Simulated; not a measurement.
Results of a calculation; reference values are marked as such.
O3+, 5 electrons, occupied as 1s1 2s2 2p1 3s1 (not the ground configuration).

Level of theory: non-relativistic Kohn-Sham, LDA (Slater exchange, Perdew-Wang correlation), spin-polarised, spherical densities, point nucleus; open shells are filled with parallel spins first (a radial shooting solver on a logarithmic mesh with Libxc functionals).

Energy parts (Ry):
| part | energy |
|---|---|
| total | -98.20800 |
| kinetic | 97.87972 |
| electron-nucleus | -214.84534 |
| Hartree | 27.79276 |
| exchange-correlation | -9.03513 |

Orbitals (lengths in bohr, moments of r in powers of bohr; <r^-3> diverges for s and p1/2; r(max) is where P^2 peaks):
| orbital | occ. | eigenvalue (Ry) | <r^-3> | r(max) | <r^4> |
|---|---|---|---|---|---|
| 1s up | 1 | -50.15115 | - | 0.1261 | 0.006174 |
| 1s down | 0 | -46.80161 | - | 0.1280 | 0.006908 |
| 2s up | 1 | -7.38453 | - | 0.7331 | 1.439 |
| 2s down | 1 | -6.93268 | - | 0.7579 | 1.625 |
| 2p up | 1 | -6.56425 | 13.26 | 0.5941 | 1.098 |
| 2p down | 0 | -6.03194 | 11.26 | 0.6283 | 1.328 |
| 3s up | 1 | -2.28491 | - | 2.200 | 61.11 |
| 3s down | 0 | -2.08519 | - | 2.263 | 71.96 |
| 3p up | 0 | -2.03906 | 2.293 | 2.189 | 65.86 |
| 3p down | 0 | -1.83575 | 1.999 | 2.280 | 81.58 |
| 3d up | 0 | -1.66282 | 0.2820 | 1.952 | 63.68 |
| 3d down | 0 | -1.51573 | 0.2627 | 1.967 | 75.16 |
| 4s up | 0 | -1.00410 | - | 4.643 | 874.0 |
| 4s down | 0 | -0.94739 | - | 4.875 | 1056 |
| 4f up | 0 | -0.72456 | 0.02620 | 3.862 | 763.3 |
| 4f down | 0 | -0.67139 | 0.02033 | 4.265 | 1066 |

The highest occupied level is 3s up at -31.088 eV. The configuration is held as typed, so some empty levels lie below it. Virial ratio -V/T = 2.00335. The spin density at the nucleus is 162.1 e/bohr^3 (1s 158.6, 2s 0.9, 3s 2.6), a Fermi contact field of 8.5e+03 T. The density falls to 0.001 e/bohr^3 at r = 3.53 bohr.

The run behind this needed 0.08 s of wall time on one thread (processor not recorded).
